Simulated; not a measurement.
C2H7BO2Si, SMILES `CB(O)[SiH]1CO1`. The species carries charge 0 and has multiplicity 1.

```xyz
13

C     1.3365    1.3500   -0.1405
B     1.0295   -0.1284   -0.5296
O     2.0249   -0.8891   -1.0524
Si   -0.8238   -0.8963   -0.2259
C    -1.9208   -0.3092    1.1032
O    -2.1129    0.1811   -0.2513
H     0.5971    2.0300   -0.5761
H     2.3387    1.6663   -0.4384
H     1.2423    1.4761    0.9449
H     1.7732   -1.7884   -1.2774
H    -1.1288   -2.2295   -0.8227
H    -2.7435   -0.9263    1.4609
H    -1.6124    0.4638    1.8052
```

(1) What are the harmonic wavenumbers in cm⁻¹ at PBE0-D4/def2-TZVP (finite differences of forces, unscaled)? (Estimate.)

(2) Is this a minimum?

(3) Give the ideal-gas thermochemistry at 298.15 K and 1 bar (rigid rotor, harmonic oscillator; point group C1, symmetry number 1).

(4) And at 400, 500, 600, 800 and 1000 K?

## Answers

(1) The calculation gave: 46, 82, 92, 147, 290, 306, 410, 523, 599, 636, 696, 730, 748, 829, 847, 858, 963, 1038, 1118, 1127, 1180, 1312, 1363, 1442, 1455, 1468, 2182, 3033, 3088, 3096, 3132, 3170, 3869.

(2) Yes, all 33 modes are real.

(3) Zero-point energy 250.5 kJ/mol; H(298) − E = 274.4 kJ/mol; entropy 374.6 J/(mol·K), of which translation 166.5, rotation 115.3, vibration 92.7; G(298) − E = 162.7 kJ/mol. Modes under 100 cm⁻¹ are hindered rotations or soft bends, so the harmonic entropy is rough.

(4) 
```json
{"T (K)": "400", "H − E (kJ/mol)": "288.6", "S (J/mol/K)": "415.4", "G − E (kJ/mol)": "122.5"}
{"T (K)": "500", "H − E (kJ/mol)": "305.1", "S (J/mol/K)": "452.0", "G − E (kJ/mol)": "79.1"}
{"T (K)": "600", "H − E (kJ/mol)": "323.5", "S (J/mol/K)": "485.6", "G − E (kJ/mol)": "32.2"}
{"T (K)": "800", "H − E (kJ/mol)": "364.9", "S (J/mol/K)": "544.9", "G − E (kJ/mol)": "-71.0"}
{"T (K)": "1000", "H − E (kJ/mol)": "410.7", "S (J/mol/K)": "595.9", "G − E (kJ/mol)": "-185.2"}
```

Wall-clock times of runs on this molecule (13 atoms): PBE0-D4/def2-TZVP relaxation, 78 s; PBE0-D4/def2-TZVP vibrational analysis, 4.4 min. They ran on 4 threads of Arm Neoverse V2. The hosts were shared with other jobs. The program was a development build.
